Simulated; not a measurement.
Values are calculated unless marked as measured or tabulated.
Species: O II. Configuration: [He] 2s2 2p3. Code: a radial shooting solver on a logarithmic mesh with Libxc functionals. Model: non-relativistic Kohn-Sham, r2SCAN, spin-unpolarised, spherical densities, point nucleus; meta-GGA in the generalised Kohn-Sham scheme.

Local quantities along the radius. ELF = 1/(1 + alpha^2) is the electron localisation function; alpha = (tau - tau_W)/tau_unif compares the Pauli kinetic energy density with that of the uniform gas; 4 pi r^2 rho is in e/bohr; s = |grad rho|/(2 (3 pi^2)^(1/3) rho^(4/3)) is the reduced gradient.

r (bohr)	ELF	alpha	4 pi r^2 rho	s
0.008573	1.000	0.002854	0.2529	0.3978
0.01047	1.000	0.002974	0.3661	0.4018
0.01289	1.000	0.003134	0.5338	0.4069
0.01587	1.000	0.003344	0.7716	0.4132
0.01954	1.000	0.003624	1.103	0.4211
0.02406	1.000	0.004003	1.556	0.4311
0.02939	1.000	0.004503	2.132	0.4430
0.03618	1.000	0.005239	2.901	0.4586
0.04455	1.000	0.006321	3.849	0.4786
0.05485	1.000	0.007980	4.955	0.5041
0.067	1.000	0.01053	6.101	0.5358
0.08249	1.000	0.01503	7.244	0.5787
0.1016	0.999	0.02336	8.143	0.6356
0.125	0.998	0.04026	8.564	0.7119
0.154	0.994	0.07844	8.316	0.8148
0.188	0.972	0.1695	7.408	0.9447
0.2315	0.844	0.4293	5.958	1.106
0.285	0.424	1.167	4.419	1.228
0.3509	0.127	2.616	3.313	1.100
0.4286	0.100	2.994	2.987	0.6594
0.5278	0.268	1.651	3.367	0.3436
0.6498	0.622	0.7802	4.045	0.3429
0.8	0.807	0.4887	4.431	0.4701
0.985	0.856	0.4098	4.154	0.6425
1.203	0.847	0.4252	3.287	0.8600
1.481	0.781	0.5294	2.116	1.189
1.824	0.617	0.7886	1.090	1.725
2.245	0.330	1.424	0.4354	2.683
2.743	0.096	3.065	0.1367	4.442
3.377	0.014	8.299	0.02958	8.293
4.157	0.001	27.88	0.004340	17.59

On this mesh the ELF has minima near r = 0.39 bohr, which separate the shells, and maxima near 1.1 (0.86).

The run behind this took 0.04 s of wall time on one thread (processor not recorded).
